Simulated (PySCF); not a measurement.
Constitutional and geometric isomers with formula C3H7N. Gas-phase values, no solvent. One relaxed conformer stands for each flexible species; it need not be the lowest. Strings in code marks are SMILES.

The S1 excitation (TDA) from two functionals at the same geometries (PBE0-D4/def2-TZVP), both in PySCF: PBE-D3(BJ)/def2-TZVP and PBE0-D4/def2-TZVP. Excitations are Tamm–Dancoff values on a coarser integration grid. The basis has no diffuse functions, so Rydberg states are missing or too high.

| species | PBE-D3(BJ)/def2-TZVP (eV) | PBE0-D4/def2-TZVP (eV) |
|---|---|---|
| `NC1CC1` | 6.04 | 6.71 |
| `N(CC)=C` (C–N–C–C torsion 122°) | 4.83 | 5.04 |
| `N(/C)=C/C` | 4.76 | 5.00 |
| `N(C)C=C` (C–C–N–C torsion 152°) | 5.21 | 5.80 |
| `C/C=C/N` | 5.09 | 5.64 |
| `C/C=C\N` | 4.88 | 5.46 |

Over these rows, drawn at random from the members with no instability flagged (it was tested for open shells, ions and some series alone), PBE minus PBE0-D4: mean -0.47 eV, from -0.67 eV to -0.21 eV.
